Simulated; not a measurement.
Species: the titanium ion Ti+. Configuration: [Ne] 3s2 3p5 3d3 4s1 (not the ground configuration).

All-electron calculation, non-relativistic Kohn-Sham, SCAN, spin-polarised, spherical densities, point nucleus; open shells are filled with parallel spins first; meta-GGA in the generalised Kohn-Sham scheme. Program: a radial shooting solver on a logarithmic mesh with Libxc functionals.

Energy parts (eV):
| part | energy |
|---|---|
| total | -23074.318 |
| kinetic | 23054.402 |
| electron-nucleus | -54473.134 |
| Hartree | 9482.524 |
| exchange-correlation | -1138.111 |

Orbitals (lengths in bohr, moments of r in powers of bohr; <r^-3> diverges for s and p1/2; r(max) is where P^2 peaks; r(90%) holds 90 % of the orbital's charge):
orbital  occ.  eigenvalue (eV)  <r^-3>  r(90%)   r(max)   <1/r>
1s up       1        -4868.388       -   0.125  0.04614   21.52
1s down     1        -4867.867       -   0.125  0.04614   21.52
2s up       1        -548.4808       -   0.507   0.2707   4.511
2s down     1        -546.9352       -   0.506   0.2707   4.517
2p up       3        -458.7360   258.9   0.477   0.2205   4.435
2p down     3        -457.2362   259.5   0.476   0.2204   4.440
3s up       1         -74.7931       -    1.50   0.8736   1.389
3s down     1         -69.0405       -    1.52   0.8757   1.375
3p up       3         -50.5267   29.83    1.66   0.9011   1.268
3p down     2         -44.8902   29.14    1.67   0.9046   1.255
3d up       3         -13.9293   2.182    2.46   0.9577  0.9302
4s up       1         -11.3830       -    4.50    2.643  0.4264

The highest occupied level is 4s up at -11.383 eV. The spin density at the nucleus is 4.021 e/bohr^3 (1s -0.306, 2s -0.641, 3s 0.943, 4s 4.026), a Fermi contact field of 211 T. The density falls to 0.001 e/bohr^3 at r = 4.13 bohr. Summed over all electrons, <r^2> = 28.65 bohr^2, which gives a Langevin (diamagnetic) susceptibility term of -22.7 x 10^-6 cm^3/mol.

Empty levels of this run are not shown, since the potential may be unsettled where no density lies.

Timing: the calculation behind this took 0.23 s (wall time) on one thread (processor not recorded).
